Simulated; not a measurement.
Saddle point of CH6BF2N, closed shell (BHF₂ ([F][BH][F]) + CH₅N ([CH3][NH2]) → CH₄BF₂N ([CH3][NH][B]([F])[F]) + H₂; bonds formed: H2–H5; dative contacts that become bonds: B1–N6; bonds broken: B1–H2, H5–N6), PBE0-D4/def2-TZVP structure:

```csv
atom,x (Å),y (Å),z (Å)
B1,0.0778,-1.0556,0.6631
H2,1.5303,-1.1068,0.6586
F3,-0.3083,-1.8773,-0.3329
F4,-0.2804,-1.3710,1.9252
H5,1.2070,-0.1519,0.4977
N6,-0.0004,0.4543,0.3520
C7,-0.4035,0.9338,-0.9578
H8,-0.3206,1.0168,1.1283
H9,-0.0845,1.9672,-1.1043
H10,-1.4856,0.8723,-1.1048
H11,0.0681,0.3181,-1.7251
```

Energies are electronic, without zero-point energy. Barriers and step energies count from the start structure reached by relaxing down the imaginary mode; all methods use the PBE0-D4 structures, on which another method's saddle can fall below an end. Program: an electronic-structure code. Basis: def2-TZVPP, with def2-QZVPP for the basis limit. Cores are frozen in the correlated methods. B3LYP uses VWN-RPA correlation. Extrapolation: Hartree–Fock as exp(−7.88 √X), correlation as X^−2.97.

| method | barrier (kcal/mol) | step energy (kcal/mol) |
| --- | --- | --- |
| SPW92 | 34.14 | 4.39 |
| PBE-D4 | ? | -1.05 |
| BLYP-D4 | ? | -4.34 |
| r2SCAN-D4 | 40.16 | -1.05 |
| B97M-V | 41.38 | -2.31 |
| PBE0-D4 | 41.13 | 0.12 |
| B3LYP-D4 | 43.00 | -2.95 |
| r2SCAN0-D4 | 42.78 | -0.16 |
| BHLYP-D4 | 47.52 | -1.61 |
| CAM-B3LYP-D4 | 44.34 | -1.31 |
| wB97X-V | 44.67 | -0.02 |
| wB97M-V | 43.88 | -0.97 |
| B2PLYP | ? | -2.06 |
| PBE-QIDH | 44.41 | 0.83 |
| RPA on PBE | 45.99 | -0.16 |
| HF | 54.85 | -4.92 |
| MP2 | 45.05 | -0.47 |
| CCSD | 47.74 | -0.21 |
| CCSD(T) | 46.12 | -0.02 |

**Question.** Fill in the withheld barriers. (Judge from chemistry; the value comes from the calculation.)

**Answer.** Computed: PBE-D4 37.44; BLYP-D4 40.26; B2PLYP 44.55 kcal/mol. Each is the energy of the saddle less that of the start structure, by the same method.

For comparison, the barrier by CCSD(T) at an estimated basis limit (MP2 extrapolated from triple and quadruple zeta, plus CCSD(T) − MP2 in triple zeta) is 45.79 kcal/mol.

No T1 diagnostic of these runs exceeds 0.012.

The step is the kind of exchange with an N–H group that builds nitride films in atomic layer and chemical vapour deposition.

Labels in which every atom is bracketed show which atoms are joined, not bond orders.

For scale, one of the runs: CCSD(T)/def2-TZVPP, 239 basis functions, launched by `dft run in.yaml --threads 4 --pin off --events-out ev --progress --plain --max-ram 9574MiB`. Hardware: 4 CPU threads of an Arm Neoverse V1, shared host. Wall time 2.9 min; peak host memory 5 GiB.
